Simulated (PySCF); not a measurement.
The aim was a calculation of C3H4N (SMILES C=CC#[NH+]), charge +1, singlet, geometry from GFN2-xTB with PySCF with HF/6-31G, TDA.

Input for PySCF:
```python
from pyscf import gto, scf, tdscf

mol = gto.M(
    atom='''
C    -0.13930086   -1.72220304   -0.00331162
C     0.57724377   -0.58890365    0.00775267
C     0.02427587    0.66938864    0.00086248
H    -1.21884580   -1.72593657   -0.01866445
H     0.35480287   -2.68162891    0.00297254
H     1.66504596   -0.59122777    0.02321822
N    -0.40145166    1.73938060   -0.00436401
H    -0.76415412    2.67343734   -0.00879940
''',
    basis='6-31g',
    charge=1,
    verbose=3,
)

mf = scf.RHF(mol)
mf.max_cycle = 2
mf.kernel()
td = mf.TDA()
td.nstates = 5
td.kernel()
td.analyze()
```

It wrote (shortened):

```
SCF not converged.
SCF energy = -170.000540511659

WARN: Ground state SCF is not converged

Excitation energies (eV)
[5.89216276 6.58980076 7.39477976 7.63801205 8.83330786]

** Singlet excitation energies and oscillator strengths **
Excited State   1:      5.89216 eV    210.42 nm  f=0.0001
Excited State   2:      6.58980 eV    188.15 nm  f=0.4035
Excited State   3:      7.39478 eV    167.66 nm  f=0.0000
Excited State   4:      7.63801 eV    162.33 nm  f=0.0005
Excited State   5:      8.83331 eV    140.36 nm  f=0.4794
```

Diagnose this run.

The response ran on an unconverged SCF. The run doesn't converge: `WARN: Ground state SCF is not converged`. Mend: converge the SCF first.
```diff
 mf = scf.RHF(mol)
-mf.max_cycle = 2
 mf.kernel()
```
The mended run converges to -170.01169 Eh.
